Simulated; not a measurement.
Kinetic energies: the exact non-interacting value of the Kohn-Sham orbitals and orbital-free approximations, as 100 (|E| - |E exact|)/|E exact|, negative where the magnitude is too small. Species: Si2+ [Ne] 3s2; No49+ [Kr] 4d10 4f7; Tl13+ [Xe] 4f14; Li2+ 1s1; Au [Xe] 4f14 5d10 6s1. Method: non-relativistic Kohn-Sham, LDA (Slater exchange, Perdew-Wang correlation), spin-polarised, spherical densities, point nucleus; computed with a radial shooting solver on a logarithmic mesh with Libxc functionals. Every spin shell is full or empty, so the densities are truly spherical. Functionals are evaluated on that one density, not self-consistently.

| functional | Si2+ | No49+ | Tl13+ | Li2+ | Au |
|---|---|---|---|---|---|
| exact (hartree) | 286.650 | 31250.8 | 18900.6 | 4.38013 | 17854.7 |
| Thomas-Fermi | -7.58 | -4.50 | -4.62 | -8.47 | -4.65 |
| von Weizsacker | -36.59 | -65.50 | -64.63 | 0.00 | -64.47 |
| TF + vW | +55.83 | +30.00 | +30.74 | +91.53 | +30.88 |
| TF + vW/9 | -0.53 | -0.67 | -0.69 | +2.64 | -0.70 |
| TF + vW/5 | +5.10 | +2.40 | +2.45 | +11.53 | +2.46 |
| LC94 | +0.14 | +0.01 | +0.01 | +2.15 | +0.01 |
| APBEK | +0.27 | +0.03 | +0.03 | +2.00 | +0.03 |
| revAPBEK | +0.66 | +0.16 | +0.17 | +2.89 | +0.17 |
| Perdew 92 | -0.52 | -0.66 | -0.69 | +2.66 | -0.69 |
| Thakkar | -0.03 | -0.82 | -0.79 | +2.35 | -0.79 |
| Pearson | -1.74 | -0.85 | -0.85 | -2.42 | -0.85 |
| LKT | +32.29 | +15.54 | +15.89 | +62.44 | +15.96 |
| PG1 | +26.26 | +12.15 | +12.39 | +55.09 | +12.44 |
| DePristo-Kress | 0.00 | -0.21 | -0.21 | +2.79 | -0.21 |
| Ernzerhof | +0.16 | -0.44 | -0.48 | +6.53 | -0.49 |

Time and hardware: 5 timed runs behind this took 0.04 to 0.21 s of wall time each (median 0.13 s), on one thread (processor not recorded).
